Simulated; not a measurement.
Reactions of `[CH3][Ge]([CH3])([OH])[F]`.

Gas-phase electronic energies from the program, PBE0-D4/def2-TZVP geometries. CBS: MP2 limit from def2 TZ/QZ plus the TZ coupled-cluster correction, frozen cores. Double bonds are as drawn, so ΔE can hold a change between cis and trans. Functionals use def2-TZVPP. For Ge outer-core shells are correlated without core-valence functions, which leaves a few kJ/mol of doubt a bond. Scalar relativity is left out up to krypton. Each species was taken in one conformer, which may not be the lowest.

```json
{"reaction": "`[CH3][Ge]([CH3])([OH])[F]` + `N[SiH](N)[SiH3]` → `CN[SiH](N)[SiH3]` + `[CH3][GeH]([OH])[F]`", "PBE-D4 (kcal/mol)": "19.0", "CCSD(T)/CBS(def2) (kcal/mol)": "20.8"}
{"reaction": "`[CH3][Ge]([CH3])([OH])[F]` + `N[SiH](N)N` → `CN[SiH](N)N` + `[CH3][GeH]([OH])[F]`", "PBE-D4 (kcal/mol)": "19.1", "CCSD(T)/CBS(def2) (kcal/mol)": "21.1"}
{"reaction": "`[CH3][Ge]([CH3])([OH])[F]` + `N/C=C\\S` → `C/C(S)=C/N` + `[CH3][GeH]([OH])[F]`", "PBE-D4 (kcal/mol)": "7.9", "CCSD(T)/CBS(def2) (kcal/mol)": "8.9"}
{"reaction": "`[CH3][Ge]([CH3])([OH])[F]` + `N=C(O)Cl` → `COC(=N)Cl` + `[CH3][GeH]([OH])[F]`", "PBE-D4 (kcal/mol)": "24.7", "CCSD(T)/CBS(def2) (kcal/mol)": "25.5"}
```

Largest T1 diagnostic: 0.013, for `N=C(O)Cl`.

Wall times of runs on species here: PBE0-D4/def2-TZVP vibrational analysis (7 runs), 58 s to 3.1 min each. They ran on 2 to 4 threads of AMD EPYC 7R13 or Arm Neoverse V1 (where recorded), plus one NVIDIA H100 GPU for one of the runs. Some shared hosts and GPUs; development build.
